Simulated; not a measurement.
All-electron atom: the nobelium ion No46+ in [Kr] 4d10 4f10 (the NIST ground configuration). Calculated with a radial shooting solver on a logarithmic mesh with Libxc functionals: scalar-relativistic Kohn-Sham, exchange-only LDA, spin-polarised, spherical densities, point nucleus; open shells are filled with parallel spins first (spin-orbit coupling, left out, can overturn this in heavy ions).

Normalised radial functions P(r) = r R(r), r in bohr:

r            4p up   4f up    5s up
0.0005603   0.0072  0.0000   0.1872
0.0006368   0.0088  0.0000   0.2017
0.0007237   0.0107  0.0000   0.2171
0.000816    0.0129  0.0000   0.2321
0.0009274   0.0157  0.0000   0.2489
0.001054    0.0192  0.0000   0.2663
0.001198    0.0234  0.0000   0.2841
0.001362    0.0286  0.0000   0.3022
0.001547    0.0348  0.0000   0.3204
0.001759    0.0424  0.0000   0.3383
0.001999    0.0516  0.0000   0.3555
0.002254    0.0620  0.0000   0.3705
0.002562    0.0753  0.0000   0.3848
0.002911    0.0913  0.0000   0.3966
0.003309    0.1106  0.0000   0.4050
0.003761    0.1336  0.0000   0.4090
0.004274    0.1610  0.0000   0.4074
0.004858    0.1935  0.0001   0.3990
0.005521    0.2317  0.0001   0.3824
0.006225    0.2732  0.0001   0.3580
0.007075    0.3242  0.0002   0.3213
0.008042    0.3825  0.0004   0.2724
0.00914     0.4480  0.0006   0.2103
0.01039     0.5204  0.0009   0.1346
0.01181     0.5985  0.0014   0.0457
0.01342     0.6802  0.0022  -0.0548
0.01525     0.7622  0.0035  -0.1639
0.0172      0.8350  0.0053  -0.2697
0.01954     0.9020  0.0083  -0.3796
0.02221     0.9497  0.0127  -0.4777
0.02525     0.9678  0.0195  -0.5529
0.02869     0.9449  0.0296  -0.5928
0.03261     0.8692  0.0445  -0.5851
0.03706     0.7305  0.0662  -0.5190
0.04212     0.5224  0.0974  -0.3887
0.0475      0.2647  0.1381  -0.2095
0.05398    -0.0670  0.1976   0.0309
0.06135    -0.4342  0.2781   0.2976
0.06973    -0.7992  0.3842   0.5527
0.07925    -1.1111  0.5199   0.7479
0.09007    -1.3108  0.6878   0.8326
0.1024     -1.3417  0.8874   0.7653
0.1164     -1.1626  1.1136   0.5283
0.1312     -0.7943  1.3401   0.1691
0.1491     -0.2168  1.5805  -0.2997
0.1695      0.4773  1.7966  -0.7554
0.1926      1.1775  1.9608  -1.0733
0.2189      1.7604  2.0468  -1.1410
0.2488      2.1222  2.0345  -0.8985
0.2828      2.2097  1.9164  -0.3681
0.3214      2.0354  1.7014   0.3389
0.3624      1.6977  1.4333   1.0083
0.4118      1.2510  1.1110   1.5560
0.4681      0.8165  0.7915   1.8055
0.532       0.4674  0.5118   1.7272
0.6046      0.2315  0.2962   1.3995
0.6872      0.0976  0.1509   0.9656
0.781       0.0344  0.0665   0.5645
0.8877      0.0099  0.0248   0.2766
1.001       0.0025  0.0083   0.1189
1.138       0.0004  0.0021   0.0393
1.293       0.0001  0.0004   0.0103
1.469       0.0000  0.0001   0.0021

4p up: eigenvalue -3262.6 eV, 2 radial nodes at r = 0.0527, 0.155 bohr, <r> = 0.286 bohr, 90 % of the charge inside 0.410 bohr. 4f up: eigenvalue -2372.5 eV, 0 radial nodes, <r> = 0.271 bohr, 90 % of the charge inside 0.408 bohr. 5s up (empty): eigenvalue -2005.3 eV, 4 radial nodes at r = 0.0125, 0.0532, 0.138, 0.303 bohr, <r> = 0.479 bohr, 90 % of the charge inside 0.666 bohr.

Time and hardware: the run behind this needed 0.25 s of wall time on one thread (processor not recorded).
